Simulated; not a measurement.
The gradient vanishes at this geometry of CH2AlO (charge +1) (point group C2v).

```xyz
5

C      1.2401    -0.0085     0.0068
O      2.3640    -0.0161     0.0125
Al    -0.9555     0.0065    -0.0051
H     -1.3346    -1.5119    -0.0089
H     -1.3140     1.5299    -0.0053
```
Charge +1, spin multiplicity 1.

Problem. Minimum or saddle, according to PBE/def2-TZVP, restricted?

Solution. Minimum. Harmonic wavenumbers (cm⁻¹): 183, 215, 298, 492, 542, 625 (the lowest ones).
